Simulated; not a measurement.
The numbers below are computed, except where a source is named.
Species: I III. Configuration: [Kr] 4d10 5s2 5p3.

Level of theory: Dirac Kohn-Sham, BP86, spin-unpolarised, spherical densities, finite nucleus; open shells are shared between the two j in proportion to 2j + 1; Fermi nuclear charge, rms radius 4.75 fm (a radial shooting solver on a logarithmic mesh with Libxc functionals).

Energy parts (hartree):
| part | energy |
|---|---|
| total | -7118.86528 |
| kinetic | 7545.20180 |
| electron-nucleus | -17261.88982 |
| Hartree | 2780.01456 |
| exchange-correlation | -182.19182 |

Orbitals (lengths in bohr, moments of r in powers of bohr; <r^-3> diverges for s and p1/2; r(max) is where P^2 peaks):
| orbital | occ. | eigenvalue (hartree) | <r^-3> | r(max) | <r^4> | small-component weight |
|---|---|---|---|---|---|---|
| 1s1/2 | 2 | -1212.169 | - | 0.01754 | 2.642e-06 | 3.81e-02 |
| 2s1/2 | 2 | -187.8616 | - | 0.09925 | 0.0004491 | 8.15e-03 |
| 2p1/2 | 2 | -176.3188 | - | 0.07612 | 0.0002867 | 8.18e-03 |
| 2p3/2 | 4 | -165.3356 | 5232 | 0.08092 | 0.0003441 | 7.76e-03 |
| 3s1/2 | 2 | -38.52353 | - | 0.2858 | 0.01933 | 2.41e-03 |
| 3p1/2 | 2 | -33.74881 | - | 0.2722 | 0.01843 | 2.35e-03 |
| 3p3/2 | 4 | -31.68220 | 1006 | 0.2829 | 0.02122 | 2.24e-03 |
| 3d3/2 | 4 | -23.26553 | 160.9 | 0.2300 | 0.01730 | 2.12e-03 |
| 3d5/2 | 6 | -22.83102 | 148.8 | 0.2330 | 0.01808 | 2.09e-03 |
| 4s1/2 | 2 | -7.38269 | - | 0.6806 | 0.5631 | 6.90e-04 |
| 4p1/2 | 2 | -5.71599 | - | 0.6985 | 0.7040 | 6.28e-04 |
| 4p3/2 | 4 | -5.31286 | 196.5 | 0.7227 | 0.8129 | 5.92e-04 |
| 4d3/2 | 4 | -2.63286 | 23.97 | 0.7730 | 1.618 | 4.51e-04 |
| 4d5/2 | 6 | -2.56957 | 21.95 | 0.7815 | 1.701 | 4.41e-04 |
| 5s1/2 | 2 | -1.32844 | - | 1.671 | 23.06 | 1.29e-04 |
| 5p1/2 | 1 | -0.93789 | - | 1.882 | 41.32 | 9.75e-05 |
| 5p3/2 | 2 | -0.89013 | 23.25 | 1.954 | 47.50 | 9.12e-05 |
| 6s1/2 | 0 | -0.39697 | - | 4.002 | 654.7 | 3.11e-05 |

The highest occupied level is 5p3/2 at -24.222 eV. For comparison, the ionisation energy in NIST's Atomic Spectra Database is 29.57 eV (measured). In exact Kohn-Sham theory the highest level is minus the ionisation energy, but local and semilocal functionals leave it too shallow, through self-interaction and a potential that decays too fast; potentials with the right tail come closer. Summed over all electrons, <r^2> = 41.72 bohr^2, which gives a Langevin (diamagnetic) susceptibility term of -33 x 10^-6 cm^3/mol. The electron density at the nucleus is 2.492e+05 e/bohr^3.

Run on one thread of a shared host, so times are rough (Intel(R) Xeon(R) Platinum 8488C): 0.14 s of CPU time, 0.14 s wall, 15 iterations on 2299 mesh points.

Beside tabulated values, note that spin-unpolarised runs miss the spin-polarisation part of the exchange energy of open shells.
